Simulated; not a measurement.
Species: Zr4+. Configuration: [Kr]. All-electron calculation, scalar-relativistic Kohn-Sham, MS2 meta-GGA, spin-polarised, spherical densities, finite nucleus; meta-GGA in the generalised Kohn-Sham scheme; Fermi nuclear charge, rms radius 4.2694 fm. Program: a radial shooting solver on a logarithmic mesh with Libxc functionals.

X-ray form factor f0, the Fourier transform of the density (f0(0) = 36):

sin(theta)/lambda (1/angstrom),f0 (electrons)
0.05,35.643
0.1,34.624
0.15,33.084
0.2,31.213
0.25,29.206
0.3,27.222
0.4,23.697
0.5,20.904
0.6,18.661
0.8,14.966
1,11.874
1.25,9.008
1.5,7.237
2,5.551

Time and hardware: the run behind this took 0.15 s of wall time on one thread (processor not recorded).
